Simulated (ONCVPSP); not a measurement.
uranium, ONCV: configuration errors across variants

- Element: uranium (U)
- Generator: ONCVPSP 4.0.1
- Type: optimised norm-conserving Vanderbilt (ONCV)
- Functional: PBE
- Relativity: scalar-relativistic
- Frozen core: [Xe] 4f14 5d10
- Valence charge: 14
- Reference configuration: 5f3 6s2 6p6 6d1 7s1.5 (charge +0.5)
- Partial waves: 6s+7s: rc 2.45 bohr, ncon 3, nbas 8, qcut 4.6 1/bohr, 2 projectors; 6p: rc 2.90 bohr, ncon 4, nbas 8, qcut 5.7 1/bohr, 2 projectors, debl 3.3 Ha; 6d: rc 3.10 bohr, ncon 5, nbas 8, qcut 3.3 1/bohr, 2 projectors, debl 3.9 Ha; 5f: rc 1.30 bohr, ncon 3, nbas 7, qcut 8.2 1/bohr, 2 projectors, debl 1 Ha
- Local potential: polynomial inside 1.20 bohr (lpopt 4, dvloc0 2 Ha)
- Core correction: none

All-electron excitation energies from the reference (eV): (1) 5f3 6s2 6p6 6d1 7s2 -2.721; (2) 5f3 6s2 6p6 6d1 7s1 3.986; (3) 5f3 6s2 6p6 6d1 7s0 16.034; (4) 5f4 6s2 6p6 6d1 7s0 5.251.

A true bound ghost makes a file unfit for plane-wave use even where its test errors are small: the radial tests pick states by their node count and pass the ghost by.

Errors AE − PS in meV (a dash: test not solved or not reliable):

```tsv
change	(1)	(2)	(3)	(4)	bound ghosts	GHOST(+) flags above zero
base	+1.6	-2.1	-7.5	+15	s	p, d
d: rc 2.16	+1.6	-2.1	-7.5	+14	s	p, d
d: rc 2.92	+1.6	-2.1	-7.5	+15	s	p, d
d: rc 3.56	+1.5	-2.1	-7.9	+14	s	p, d
d: rc 3.74	+1.5	-2.2	-9.1	+13	s	p, d
d: rc 4.08	+1.1	-2.8	-16	+7.9	s	p, d
d: rc 4.48	-0.9	-6.0	-53	-4.1	s	p, d
```

(1) Give the same row for: d: rc 2.44.

Results:

(1) +1.6, -2.1, -7.5, +14; bound ghosts: s; GHOST(+) flags above zero: p, d.

Cost: 8 timed runs behind this took 7.9 to 8.3 s of wall time each (median 8.1 s), on one thread (processor not recorded).
